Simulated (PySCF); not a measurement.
**Electric field gradients and quadrupole coupling constants**

Species: C6H5NP2S.
Geometry (PBE0-D3(BJ)/def2-SVP, Å), atoms numbered from 1 in this order:
```
atom  x, y, z in Å
C1    -3.0361    0.1511   -0.2453
S2    -1.9821   -1.2725    0.0547
C3    -0.3590   -0.6061    0.1658
C4     0.6362   -1.5761    0.3841
P5     2.3358   -1.3938    0.5641
C6     2.5842    0.3359    0.4095
C7     3.9367    0.7719    0.5216
N8     5.0392    1.1279    0.6116
P9     1.4121    1.6010    0.1350
C10   -0.0947    0.7630    0.0478
H11   -4.0533   -0.2553   -0.3293
H12   -3.0115    0.8635    0.5922
H13   -2.7811    0.6563   -1.1875
H14    0.2968   -2.6168    0.4540
H15   -0.9390    1.4363   -0.1229
```

Field gradients from the PBE0/pcSseg-1 density (PySCF, non-relativistic), principal values in atomic units, ordered |Vxx| ≤ |Vyy| ≤ |Vzz|:

| atom | Vxx | Vyy | Vzz |
| --- | --- | --- | --- |
| S2 | 0.2442 | 2.3437 | -2.5879 |
| N8 | 0.4137 | 0.4980 | -0.9117 |

Q: Find the asymmetry η = (Vxx − Vyy)/Vzz and the couplings χ = eQV/h (234.96 MHz × Q in barn × V in au), with Q(33S) = −0.0678 b, Q(14N) = 0.02044 b.

A: 
```tsv
atom	environment	nucleus	η	χzz (MHz)	χxx (MHz)	χyy (MHz)
S2	sulfide sulfur	33S	0.81	41.23	-3.89	-37.34
N8	nitrile nitrogen	14N	0.09	-4.379	1.987	2.392
```

Q: What is Vzz at N8 in SI units (1 au = 9.71736 × 10²¹ V/m²)?

A: -0.9117 au = -8.860 × 10²¹ V/m².

Were the hydrogens deuterons (Q(2H) = 0.00286 b), χzz would run from 193 kHz (H12 and H13) to 202 kHz (H15).

Geometry: PBE0-D3(BJ)/def2-SVP, one conformer, isolated molecule. These gradients aren't converged with respect to the basis.

Cost: the PBE0/pcSseg-1 NMR shielding run behind this (15 atoms in its input) took 84 s (wall time) on one thread of Arm Neoverse N1, with a peak memory of 1 GiB. The host was shared with other jobs, which can slow a run.
